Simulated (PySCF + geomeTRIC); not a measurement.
All values below come from PBE0-D4/def2-TZVP (PySCF + geomeTRIC). In this run the bonds changed from the drawn structure C=[si]1c[siH]1. fastk is a local helper that only speeds up exchange builds. No frequencies were computed at this level; a stability line speaks of the orbitals, not of the geometry.

```python
import json, numpy as np
from pyscf import gto, dft
from fastk import lowrank_exchange
atoms = """
C     -1.751373    -0.316173     0.186818
Si    -0.197867     0.056016     1.058735
C      0.955093     0.826953     0.065514
Si     1.618400    -0.340631    -0.990884
H     -2.149472    -1.321556     0.207800
H     -2.262113     0.471910    -0.350221
H      1.229665     1.870184     0.105471
H      2.557667    -1.246703    -0.283233
"""
def scf(charge, spin, dm0=None):
    mol = gto.M(atom=atoms, basis='def2-tzvp', ecp={}, charge=charge, spin=spin, verbose=3, max_memory=3780)
    mf = dft.KS(mol, xc='pbe0').density_fit(auxbasis="def2-universal-jkfit")
    mf.disp = 'd4'
    mf.grids.level = 3
    mf.conv_tol = 1e-8
    mf.max_cycle = 60
    mf.kernel(dm0)
    if not mf.converged:
        mf = mf.newton().run(mf.mo_coeff, mf.mo_occ).undo_soscf()
    return mf
mf = scf(0, 0)
from pyscf.geomopt.geometric_solver import kernel as optimize
path = []
done, mol = optimize(mf, maxsteps=80, assert_convergence=False, callback=lambda env: path.append((env["energy"], bool(env["g_scanner"].converged))))
res = dict(converged=bool(done and path[-1][1]), energy=path[-1][0], path=[e for e, c in path], xyz=mol.atom_coords(unit="Angstrom").tolist(), nao=mol.nao)
json.dump(res, open("result.json", "w"))
```

Output:

```
converged SCF energy = -657.084939609185
Geometry optimization cycle 1
converged SCF energy = -657.084939600302
cycle 1: E = -657.0849396  dE = -657.085  norm(grad) = 0.113763
Geometry optimization cycle 2
converged SCF energy = -657.104404207329
cycle 2: E = -657.104404207  dE = -0.0194646  norm(grad) = 0.0716846
Geometry optimization cycle 3
converged SCF energy = -657.121530154258
cycle 3: E = -657.121530154  dE = -0.0171259  norm(grad) = 0.0441712
Geometry optimization cycle 4
converged SCF energy = -657.140780062833
cycle 4: E = -657.140780063  dE = -0.0192499  norm(grad) = 0.0660435
Geometry optimization cycle 5
converged SCF energy = -657.174831986446
cycle 5: E = -657.174831986  dE = -0.0340519  norm(grad) = 0.0992115
Geometry optimization cycle 6
converged SCF energy = -657.098542244278
cycle 6: E = -657.098542244  dE = 0.0762897  norm(grad) = 0.366118
Geometry optimization cycle 7
converged SCF energy = -657.181281560083
cycle 7: E = -657.18128156  dE = -0.0827393  norm(grad) = 0.0978589
Geometry optimization cycle 8
converged SCF energy = -657.181083404711
cycle 8: E = -657.181083405  dE = 0.000198155  norm(grad) = 0.0828229
Geometry optimization cycle 9
converged SCF energy = -657.194050961943
cycle 9: E = -657.194050962  dE = -0.0129676  norm(grad) = 0.0731007
Geometry optimization cycle 10
converged SCF energy = -657.19706226996
cycle 10: E = -657.19706227  dE = -0.00301131  norm(grad) = 0.0744959
Geometry optimization cycle 11
converged SCF energy = -657.211462007294
cycle 11: E = -657.211462007  dE = -0.0143997  norm(grad) = 0.05688
Geometry optimization cycle 12
converged SCF energy = -657.227431103546
cycle 12: E = -657.227431104  dE = -0.0159691  norm(grad) = 0.0366071
Geometry optimization cycle 13
converged SCF energy = -657.220602630292
cycle 13: E = -657.22060263  dE = 0.00682847  norm(grad) = 0.0454381
Geometry optimization cycle 14
converged SCF energy = -657.229964715746
cycle 14: E = -657.229964716  dE = -0.00936209  norm(grad) = 0.0337279
Geometry optimization cycle 15
converged SCF energy = -657.225036834675
cycle 15: E = -657.225036835  dE = 0.00492788  norm(grad) = 0.0568135
Geometry optimization cycle 16
converged SCF energy = -657.232971273748
cycle 16: E = -657.232971274  dE = -0.00793444  norm(grad) = 0.0171463
Geometry optimization cycle 17
converged SCF energy = -657.231708470501
cycle 17: E = -657.231708471  dE = 0.0012628  norm(grad) = 0.0321393
Geometry optimization cycle 18
converged SCF energy = -657.233955790951
cycle 18: E = -657.233955791  dE = -0.00224732  norm(grad) = 0.0222746
Geometry optimization cycle 19
converged SCF energy = -657.234346827498
cycle 19: E = -657.234346827  dE = -0.000391037  norm(grad) = 0.0163515
Geometry optimization cycle 20
converged SCF energy = -657.235640543037
cycle 20: E = -657.235640543  dE = -0.00129372  norm(grad) = 0.00701747
Geometry optimization cycle 21
converged SCF energy = -657.235898357502
cycle 21: E = -657.235898358  dE = -0.000257814  norm(grad) = 0.00608704
Geometry optimization cycle 22
converged SCF energy = -657.235961240364
cycle 22: E = -657.23596124  dE = -6.28829e-05  norm(grad) = 0.00451217
Geometry optimization cycle 23
converged SCF energy = -657.236008948827
cycle 23: E = -657.236008949  dE = -4.77085e-05  norm(grad) = 0.0034026
Geometry optimization cycle 24
converged SCF energy = -657.236054422183
cycle 24: E = -657.236054422  dE = -4.54734e-05  norm(grad) = 0.00231752
Geometry optimization cycle 25
converged SCF energy = -657.23606600014
cycle 25: E = -657.236066  dE = -1.1578e-05  norm(grad) = 0.00155833
Geometry optimization cycle 26
converged SCF energy = -657.236072605569
cycle 26: E = -657.236072606  dE = -6.60543e-06  norm(grad) = 0.000845651
Geometry optimization cycle 27
converged SCF energy = -657.236074140956
cycle 27: E = -657.236074141  dE = -1.53539e-06  norm(grad) = 0.00038564
Geometry optimization cycle 28
converged SCF energy = -657.236074544721
cycle 28: E = -657.236074545  dE = -4.03764e-07  norm(grad) = 0.000130221
<class 'geometric.internal.Distance'> : 7
<class 'geometric.internal.Angle'> : 6
<class 'geometric.internal.OutOfPlane'> : 2
<class 'geometric.internal.Dihedral'> : 6
<class 'geometric.internal.TranslationX'> : 1
<class 'geometric.internal.TranslationY'> : 1
<class 'geometric.internal.TranslationZ'> : 1
<class 'geometric.internal.RotationA'> : 1
<class 'geometric.internal.RotationB'> : 1
<class 'geometric.internal.RotationC'> : 1
Step    0 : Gradient = 4.022e-02/6.363e-02 (rms/max) Energy = -657.0849396003
Step    1 : Displace = 9.888e-02/1.368e-01 (rms/max) Trust = 1.000e-01 (=) Grad = 2.534e-02/3.743e-02 (rms/max) E (change) = -657.1044042073 (-1.946e-02) Quality = 1.009
Step    2 : Displace = 1.536e-01/2.279e-01 (rms/max) Trust = 1.414e-01 (+) Grad = 1.562e-02/2.526e-02 (rms/max) E (change) = -657.1215301543 (-1.713e-02) Quality = 1.034
Step    3 : Displace = 2.010e-01/3.012e-01 (rms/max) Trust = 2.000e-01 (+) Grad = 2.335e-02/4.864e-02 (rms/max) E (change) = -657.1407800628 (-1.925e-02) Quality = 1.088
Step    4 : Displace = 2.880e-01/4.228e-01 (rms/max) Trust = 2.828e-01 (+) Grad = 3.508e-02/7.324e-02 (rms/max) E (change) = -657.1748319864 (-3.405e-02) Quality = 1.182
Step    5 : Displace = 2.839e-01/3.815e-01 (rms/max) Trust = 3.000e-01 (+) Grad = 1.294e-01/2.646e-01 (rms/max) E (change) = -657.0985422443 (+7.629e-02) Quality = -2.315
Step    6 : Displace = 1.329e-01/1.683e-01 (rms/max) Trust = 1.420e-01 (x) Grad = 3.460e-02/5.390e-02 (rms/max) E (change) = -657.1812815601 (-6.450e-03) Quality = 0.353
Step    7 : Displace = 1.434e-01/2.268e-01 (rms/max) Trust = 1.420e-01 (=) Grad = 2.928e-02/5.221e-02 (rms/max) E (change) = -657.1810834047 (+1.982e-04) Quality = -0.010
Step    8 : Displace = 7.181e-02/9.927e-02 (rms/max) Trust = 7.098e-02 (-) Grad = 2.585e-02/5.067e-02 (rms/max) E (change) = -657.1940509619 (-1.297e-02) Quality = 1.024
Step    9 : Displace = 9.130e-02/1.426e-01 (rms/max) Trust = 1.004e-01 (+) Grad = 2.634e-02/4.098e-02 (rms/max) E (change) = -657.1970622700 (-3.011e-03) Quality = 0.339
Step   10 : Displace = 9.349e-02/1.562e-01 (rms/max) Trust = 1.004e-01 (=) Grad = 2.011e-02/3.361e-02 (rms/max) E (change) = -657.2114620073 (-1.440e-02) Quality = 0.993
Step   11 : Displace = 1.304e-01/1.806e-01 (rms/max) Trust = 1.420e-01 (+) Grad = 1.294e-02/2.027e-02 (rms/max) E (change) = -657.2274311035 (-1.597e-02) Quality = 0.941
Step   12 : Displace = 1.987e-01/4.310e-01 (rms/max) Trust = 2.008e-01 (+) Grad = 1.606e-02/3.076e-02 (rms/max) E (change) = -657.2206026303 (+6.828e-03) Quality = -0.437
Step   13 : Displace = 1.084e-01/2.127e-01 (rms/max) Trust = 9.936e-02 (-) Grad = 1.192e-02/2.322e-02 (rms/max) E (change) = -657.2299647157 (-9.362e-03) Quality = 1.030
Step   14 : Displace = 1.436e-01/3.112e-01 (rms/max) Trust = 1.405e-01 (+) Grad = 2.009e-02/3.803e-02 (rms/max) E (change) = -657.2250368347 (+4.928e-03) Quality = -0.555
Step   15 : Displace = 7.112e-02/1.524e-01 (rms/max) Trust = 7.026e-02 (-) Grad = 6.062e-03/9.032e-03 (rms/max) E (change) = -657.2329712737 (-7.934e-03) Quality = 0.795
Step   16 : Displace = 1.064e-01/1.687e-01 (rms/max) Trust = 9.936e-02 (+) Grad = 1.136e-02/2.165e-02 (rms/max) E (change) = -657.2317084705 (+1.263e-03) Quality = -0.290
Step   17 : Displace = 4.996e-02/8.865e-02 (rms/max) Trust = 4.968e-02 (-) Grad = 7.875e-03/1.545e-02 (rms/max) E (change) = -657.2339557910 (-2.247e-03) Quality = 0.772
Step   18 : Displace = 7.576e-02/1.180e-01 (rms/max) Trust = 7.026e-02 (+) Grad = 5.781e-03/9.419e-03 (rms/max) E (change) = -657.2343468275 (-3.910e-04) Quality = 0.097
Step   19 : Displace = 3.508e-02/4.578e-02 (rms/max) Trust = 3.513e-02 (-) Grad = 2.481e-03/4.674e-03 (rms/max) E (change) = -657.2356405430 (-1.294e-03) Quality = 0.991
Step   20 : Displace = 3.481e-02/5.975e-02 (rms/max) Trust = 4.968e-02 (+) Grad = 2.152e-03/4.398e-03 (rms/max) E (change) = -657.2358983575 (-2.578e-04) Quality = 0.938
Step   21 : Displace = 1.006e-02/1.814e-02 (rms/max) Trust = 7.026e-02 (+) Grad = 1.595e-03/3.072e-03 (rms/max) E (change) = -657.2359612404 (-6.288e-05) Quality = 0.992
Step   22 : Displace = 6.275e-03/8.495e-03 (rms/max) Trust = 9.936e-02 (+) Grad = 1.203e-03/2.329e-03 (rms/max) E (change) = -657.2360089488 (-4.771e-05) Quality = 1.474
Step   23 : Displace = 5.903e-03/9.287e-03 (rms/max) Trust = 1.405e-01 (+) Grad = 8.194e-04/1.245e-03 (rms/max) E (change) = -657.2360544222 (-4.547e-05) Quality = 1.172
Step   24 : Displace = 2.062e-03/3.221e-03 (rms/max) Trust = 1.987e-01 (+) Grad = 5.510e-04/9.603e-04 (rms/max) E (change) = -657.2360660001 (-1.158e-05) Quality = 1.438
Step   25 : Displace = 2.119e-03/2.867e-03 (rms/max) Trust = 2.810e-01 (+) Grad = 2.990e-04/6.477e-04 (rms/max) E (change) = -657.2360726056 (-6.605e-06) Quality = 1.251
Step   26 : Displace = 9.726e-04/1.432e-03 (rms/max) Trust = 3.000e-01 (+) Grad = 1.363e-04/3.076e-04 (rms/max) E (change) = -657.2360741410 (-1.535e-06) Quality = 1.273
Step   27 : Displace = 5.070e-04/6.332e-04 (rms/max) Trust = 3.000e-01 (=) Grad = 4.604e-05/8.780e-05 (rms/max) E (change) = -657.2360745447 (-4.038e-07) Quality = 1.149
Converged! =D
```

Cost: roughly 9 core-minutes.
